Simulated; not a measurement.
Species: Po. Configuration: [Xe] 4f13.5 5d10 6s2 6p4.5 (fractional occupations, a model configuration). All-electron calculation, Dirac Kohn-Sham, LDA (Slater exchange, Perdew-Wang correlation), spin-unpolarised, spherical densities, finite nucleus; open shells fill j = l - 1/2 first; Fermi nuclear charge, rms radius 5.5628 fm. Program: a radial shooting solver on a logarithmic mesh with Libxc functionals.

Normalised radial functions P(r) = r R(r) (large component), r in bohr:

```
   r/bohr * 5p1/2, o 5d5/2, + 6p3/2 (the largest magnitude, 1.23, reaches the edge; | marks zero, & curves that meet)
0.0008086                             &
 0.001105                             &
 0.001497                             &
 0.002045                             &*
 0.002772                             &*
 0.003757                             &*
 0.005132                             & *
 0.006956                             &  *
 0.009502                             o+  *
  0.01288                             o+   *
  0.01759                             o+    *
  0.02384                             |o+     *
  0.03232                             | &     *
  0.04415                             | + o*
  0.05983                             *+    o
  0.08174                      *     +|       o
   0.1108                  *       +  |       o
   0.1501                      *   +  |   o
   0.2051                         o   +     *
    0.278                  o          |   +           *
   0.3798                   o         |  +     *
   0.5147                 *         + |o
   0.6975  *                   +      |              o
   0.9529    *                    +   |                      o
    1.291                *            |   +               o
    1.764                         *   |          o+
    2.391                            *|    o         +
    3.267                             *o          +
    4.427                             &      +
        6                             &  +
    8.197                             &+
```

5p1/2: eigenvalue -130.72 eV, 3 radial nodes at r = 0.0609, 0.180, 0.438 bohr, <r> = 0.852 bohr, 90 % of the charge inside 1.22 bohr. 5d5/2: eigenvalue -34.488 eV, 2 radial nodes at r = 0.179, 0.504 bohr, <r> = 1.17 bohr, 90 % of the charge inside 1.75 bohr. 6p3/2: eigenvalue -5.444 eV, 4 radial nodes at r = 0.0697, 0.197, 0.465, 1.13 bohr, <r> = 2.87 bohr, 90 % of the charge inside 4.33 bohr.

Run time: the calculation behind this needed 0.18 s on one thread (processor not recorded).
